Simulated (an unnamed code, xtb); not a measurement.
One start, two levels: H8NSi3 (intended: SMILES [SiH2]N([SiH3])[SiH3]), positions of N2 and Si4 exchanged.

```xyz
12

Si    -1.0381    -0.9763     1.3031
N     -0.9074     1.3587    -0.6186
Si     1.4222    -0.5155    -0.4022
Si    -0.1898    -0.0670     0.0773
H     -1.0160    -2.3978     0.9686
H     -0.4991    -0.6921     2.6336
H      1.3777    -1.0350    -1.7680
H      1.8693    -1.5457     0.5318
H      2.2934     0.6558    -0.3204
H     -0.3137     2.5632    -0.0277
H     -2.3396     1.2883    -0.3170
H     -0.6590     1.3634    -2.0607
```
Charge 0, spin multiplicity 2.

With GFN2-xTB as run in xtb 6.7.1 the first stationary point (one soft imaginary mode, 28i cm⁻¹; C1) lies 582.7 kcal/mol below the start; displaced along that mode and relaxed again, it returns to practically the same structure and energy, a complex of H5Si3 + H3N (closest contact N2···Si4 2.9 Å); point group C1.

Problem. What does PBE0/def2-TZVP, unrestricted in the unnamed code give from the same start?

Solution. A different structure: the first stationary point (minimum) lies 316.2 kcal/mol below the start; its bonds differ from those of the intended structure (lost Si1–N2, N2–Si3, Si4–H10, Si4–H11 …; formed Si1–Si4, N2–H10, N2–H11, N2–H12 …); point group C1.
Distances (Å): Si1–Si4 2.324, Si1–H5 1.497, Si1–H6 1.503, N2–Si4 2.027, N2–H10 1.016, N2–H11 1.016, N2–H12 1.017, Si3–Si4 2.372, Si3–H7 1.502, Si3–H8 1.490, Si3–H9 1.493; angles (°): Si4–Si1–H5 108.3, Si4–Si1–H6 114.4, H5–Si1–H6 105.5, Si4–N2–H10 110.9, Si4–N2–H11 109.7, Si4–N2–H12 111.2, H10–N2–H11 107.8, H10–N2–H12 108.8, H11–N2–H12 108.3, Si4–Si3–H7 110.5, Si4–Si3–H8 112.6, Si4–Si3–H9 113.4, H7–Si3–H8 107.7, H7–Si3–H9 105.2 (the first ones only). GFN2-xTB: Which piece holds the spin is not read from the run.
GFN2-xTB: This xTB method has no spin polarisation; the multiplicity only sets the occupations.
GFN2-xTB: At the end point: Distances between the pieces and their soft modes are only loosely converged.
PBE0: Another start of this set ends 40.7 kcal/mol lower at this level (the intended structure, SMILES [SiH2]N([SiH3])[SiH3]; C1).
PBE0: <S²> = 0.77. Bonds are judged by distance (1.2 times the sum of covalent radii, 1.32 for bridging hydrogen, 1.5 where pieces are held stiffly; atoms across a flat four-ring of two O, N, S or halogen bridges, and doubly bridged s-block atoms, are not joined).
